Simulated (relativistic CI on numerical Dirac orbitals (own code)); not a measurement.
## Slater and spin-orbit integrals, Pu III

Method of calculation: Dirac-Coulomb-Breit CI, KLI orbitals optimised for each configuration, a model potential for QED, valence Slater integrals scaled by 0.85, P86 correlation energy added to each configuration (own radial code, finite nucleus).

Slater integrals F^k, G^k are unscaled and averaged over j, outside the closed core [Rn]; ζ comes from projecting the Hamiltonian with its Breit term on Σ l·s of the shell.

- 5f⁶: F^2(5f,5f) = 70109, F^4(5f,5f) = 45112, F^6(5f,5f) = 32875, ζ(5f) = 2030.8 cm⁻¹; <r>(5f) = 1.394, <r^2>(5f) = 2.418 (bohr units).
- 5f⁵7s: F^2(5f,5f) = 74625, F^4(5f,5f) = 48347, F^6(5f,5f) = 35344, ζ(5f) = 2234.4, G^3(5f,7s) = 5072 cm⁻¹; <r>(5f) = 1.323, <r^2>(5f) = 2.142, <r>(7s) = 3.453, <r^2>(7s) = 13.28 (bohr units).
- 5f⁵7p: F^2(5f,5f) = 75206, F^4(5f,5f) = 48764, F^6(5f,5f) = 35661, ζ(5f) = 2230.2, F^2(5f,7p) = 11049, G^2(5f,7p) = 2933.1, G^4(5f,7p) = 2644.9, ζ(7p) = 6352.8 cm⁻¹; <r>(5f) = 1.314, <r^2>(5f) = 2.103, <r>(7p) = 4.397, <r^2>(7p) = 21.51 (bohr units).

For a near-neutral ion this model can misplace configurations by up to about 10,000 cm⁻¹ (more where the count of f electrons changes) and terms by 10 to 25 % of their spread. Rates follow the energies as ν³ (E1, M1) or ν⁵ (E2), so they and the lifetimes can be off by large factors. The fine structure of a lone outer electron comes out too small, for d and f at times inverted, and misplaced configurations move strength between like terms.

Averages of the first 4 configurations, taken without configuration mixing, which lowers the lowest level and can move excited configurations by several eV; other configurations of the list can lie among them:

```json
{"Configuration": "5f⁶", "Parity": "even", "States": "3003", "Average energy above the lowest level (eV)": "6.1"}
{"Configuration": "5f⁵7s", "Parity": "odd", "States": "4004", "Average energy above the lowest level (eV)": "6.9"}
{"Configuration": "5f⁵7p", "Parity": "even", "States": "12012", "Average energy above the lowest level (eV)": "11.7"}
{"Configuration": "5f⁵8s", "Parity": "odd", "States": "4004", "Average energy above the lowest level (eV)": "16.1"}
```

Time and hardware: the calculation behind this took 1.7 s of wall time on one thread (processor not recorded).
